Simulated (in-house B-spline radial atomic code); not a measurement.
# How G0W0 and RPA depend on the start: Mc⁴⁺

Configuration [Rn] 5f14 6d10 7s1, highest spin. Computed with an all-electron radial atomic-structure program (B-spline basis): all electrons, scalar-relativistic (spin-free one-electron X2C), finite nucleus, each spin shell either full or empty, empty states to l = 9 with an (l + 1/2)⁻⁴ tail; G0W0 by contour deformation at full frequency.

The configuration is carried over from the isoelectronic series.

Without the two-electron picture change, the correlation of inner shells comes somewhat too large for so heavy an element.

RPA overbinds a lone outer s electron by self-correlation, and G0W0 tends to as well.

| start | mean-field 7s up (eV) | G0W0 (eV) | QP weight | RPA correlation (Eh) |
| --- | --- | --- | --- | --- |
| Hartree-Fock | -58.56 | -60.26 | 0.973 | -10.508 |
| LDA VWN5 | -54.77 | -60.31 | 0.903 | -11.094 |
| PBE | -54.41 | -60.24 | 0.903 | -11.089 |
| PBE0 | -55.73 | ? | ? | ? |
| r2SCAN | -54.87 | -60.26 | 0.924 | -10.981 |
| HSE06 | -55.29 | -60.32 | 0.945 | -10.942 |
| B3LYP (VWN-RPA) | -55.55 | -60.39 | 0.944 | -10.964 |
| SCAN | -54.50 | -60.25 | 0.924 | -11.008 |
| TPSS | -54.32 | -60.24 | 0.909 | -11.067 |
| BHandHLYP | -56.93 | -60.37 | 0.963 | -10.784 |
| CAM-B3LYP | -57.19 | -60.46 | 0.960 | -10.91 |
| LC-wPBE | -58.44 | -60.40 | 0.966 | -10.931 |
| wB97X | -57.87 | -60.34 | 0.965 | -10.89 |
| PBEsol | -54.50 | -60.25 | 0.903 | -11.091 |
| BLYP | -54.32 | -60.30 | 0.892 | -11.09 |
| r2SCAN0 | -56.11 | -60.32 | 0.954 | -10.858 |
| LDA exchange-only | -53.39 | ? | ? | ? |

(1) What G0W0 level, weight and RPA correlation energy follow from the LDA exchange-only start?

(2) What G0W0 level, weight and RPA correlation energy follow from the PBE0 start?

(3) How much of the dependence on the start does G0W0 remove?

## Answers

(1) G0W0 level -60.25 eV, weight 0.851, RPA correlation -11.093 hartree.

(2) G0W0 level -60.32 eV, weight 0.950, RPA correlation -10.931 hartree.

(3) The mean-field levels span 5.17 eV and the G0W0 levels 0.22 eV.

Time and hardware: 14 timed runs behind this took 20 to 26 s of wall time each (median 24 s), on one thread (processor not recorded).
